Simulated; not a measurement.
Reactions of BrH3SeSi, SMILES `[SeH][SiH2]Br`.

Gas-phase electronic energies from the program, PBE0-D4/def2-TZVP geometries. CBS: MP2 limit from def2 TZ/QZ plus the TZ coupled-cluster correction, frozen cores. This one scheme is used for every species. Functionals use def2-TZVPP. For Br, Ge, Se outer-core shells are correlated without core-valence functions, which leaves a few kJ/mol of doubt a bond. Scalar relativity is left out up to krypton. One conformer a species, not always the lowest.

| reaction | CCSD(T)/CBS(def2) (kJ/mol) |
| --- | --- |
| `[SeH][SiH2]Br` + `[CH3][GeH2][F]` → `[CH3][GeH]([F])[SeH]` + `[SiH3]Br` | -4 |
| `[SeH][SiH2]Br` + H₂ → H₂Se + `[SiH3]Br` | ? |
| `[SeH][SiH2]Br` + `C=COC` → `CO/C=C\[SeH]` + `[SiH3]Br` | 115 |
| `[SeH][SiH2]Br` + `N[SiH2][AlH2]` → `N[SiH2][AlH][SeH]` + `[SiH3]Br` | -69 |
| `[SeH][SiH2]Br` + acetaldehyde → `CC(=O)[SeH]` + `[SiH3]Br` | 69 |
| `[SeH][SiH2]Br` + NH₃ → `N[SiH2][SeH]` + HBr | 42 |
| `[SeH][SiH2]Br` + CH₃OH → `OC[SiH2]Br` + H₂Se | ? |
| `[SeH][SiH2]Br` + `[NH2][AlH2]` → `[AlH2][NH][SiH2]Br` + H₂Se | -6 |
| `[SeH][SiH2]Br` + `[OH][AlH2]` → `[AlH2][O][SiH2]Br` + H₂Se | ? |
| `[SeH][SiH2]Br` + `[OH][AlH2]` → `[OH][AlH][SiH2][SeH]` + HBr | 85 |

Problem. Fill in the missing values. (Estimate.)

Solution. Computed: `[SeH][SiH2]Br` + H₂ → H₂Se + `[SiH3]Br`: +46.2 kJ/mol; `[SeH][SiH2]Br` + CH₃OH → `OC[SiH2]Br` + H₂Se: +73.7 kJ/mol; `[SeH][SiH2]Br` + `[OH][AlH2]` → `[AlH2][O][SiH2]Br` + H₂Se: -59.9 kJ/mol.

Largest T1 diagnostic: 0.014, for `CC=O`.

Wall times of runs on species here (2 to 11 atoms): PBE0-D4/def2-TZVPP single point (22 runs), 0.05 to 4.2 s each; PBE0-D4/def2-TZVP relaxation (22 runs), 0.15 s to 1.9 min each; CCSD(T)/def2-TZVPP single point (22 runs), 0.1 s to 4 min each; PBE0-D4/def2-TZVP vibrational analysis (19 runs), 0.15 s to 3 min each. They ran on 2 to 4 threads of various AMD EPYC, Arm Neoverse and Intel Xeon processors (where recorded). Some hosts were shared, so the times are rough. The program was a development build.
